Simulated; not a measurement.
Species: Cf51+. Configuration: [Kr] 4d10 4f1. Method: scalar-relativistic Kohn-Sham, LB94 model potential, spin-polarised, spherical densities, finite nucleus; open shells are filled with parallel spins first (spin-orbit coupling, left out, can overturn this in heavy ions); Fermi nuclear charge, rms radius 5.84 fm (estimated from 0.836 A^(1/3) + 0.57 fm); computed with a radial shooting solver on a logarithmic mesh with Libxc functionals.

Normalised radial functions P(r) = r R(r), r in bohr:

r,4p up,4f down,5s up
0.001097,0.0181,0.0000,0.2580
0.001247,0.0221,0.0000,0.2768
0.001406,0.0267,0.0000,0.2949
0.001598,0.0326,0.0000,0.3145
0.001816,0.0398,0.0000,0.3340
0.002064,0.0485,0.0000,0.3532
0.002346,0.0592,0.0000,0.3714
0.002645,0.0711,0.0000,0.3872
0.003006,0.0865,0.0000,0.4019
0.003417,0.1050,0.0000,0.4136
0.003883,0.1272,0.0000,0.4212
0.004378,0.1519,0.0000,0.4236
0.004976,0.1831,0.0001,0.4197
0.005656,0.2199,0.0001,0.4079
0.006428,0.2629,0.0001,0.3865
0.007306,0.3129,0.0002,0.3539
0.008237,0.3664,0.0004,0.3119
0.009362,0.4307,0.0006,0.2538
0.01064,0.5022,0.0009,0.1810
0.01209,0.5799,0.0014,0.0936
0.01374,0.6619,0.0022,-0.0073
0.0155,0.7400,0.0034,-0.1120
0.01761,0.8203,0.0053,-0.2303
0.02002,0.8914,0.0082,-0.3492
0.02275,0.9451,0.0126,-0.4597
0.02586,0.9714,0.0193,-0.5508
0.02916,0.9609,0.0286,-0.6070
0.03314,0.9009,0.0432,-0.6228
0.03766,0.7795,0.0645,-0.5808
0.0428,0.5890,0.0951,-0.4718
0.04865,0.3276,0.1385,-0.2939
0.05485,0.0251,0.1943,-0.0720
0.06234,-0.3393,0.2744,0.2032
0.07085,-0.7128,0.3806,0.4828
0.08053,-1.0465,0.5173,0.7181
0.09153,-1.2817,0.6876,0.8543
0.1032,-1.3596,0.8778,0.8473
0.1173,-1.2446,1.1089,0.6667
0.1333,-0.9040,1.3582,0.3121
0.1515,-0.3569,1.6068,-0.1644
0.1722,0.3296,1.8289,-0.6615
0.1942,1.0030,1.9862,-1.0273
0.2207,1.6315,2.0733,-1.1854
0.2508,2.0540,2.0567,-1.0190
0.285,2.2001,1.9281,-0.5260
0.3214,2.0824,1.7134,0.1442
0.3653,1.7452,1.4098,0.9074
0.4151,1.2948,1.0696,1.5152
0.4718,0.8450,0.7394,1.8083
0.5363,0.4801,0.4594,1.7426
0.6046,0.2461,0.2632,1.4287
0.6872,0.1024,0.1270,0.9776
0.781,0.0353,0.0523,0.5604
0.8877,0.0098,0.0180,0.2661
1.009,0.0022,0.0050,0.1029
1.138,0.0004,0.0012,0.0344
1.293,0.0001,0.0002,0.0084
1.469,0.0000,0.0000,0.0015

4p up: eigenvalue -3547.7 eV, 2 radial nodes at r = 0.0554, 0.162 bohr, <r> = 0.292 bohr, 90 % of the charge inside 0.418 bohr. 4f down (empty): eigenvalue -2767.1 eV, 0 radial nodes, <r> = 0.269 bohr, 90 % of the charge inside 0.401 bohr. 5s up (empty): eigenvalue -2248.5 eV, 4 radial nodes at r = 0.0136, 0.0568, 0.145, 0.314 bohr, <r> = 0.480 bohr, 90 % of the charge inside 0.666 bohr.

The calculation behind this took 0.28 s (wall time) on one thread (processor not recorded).
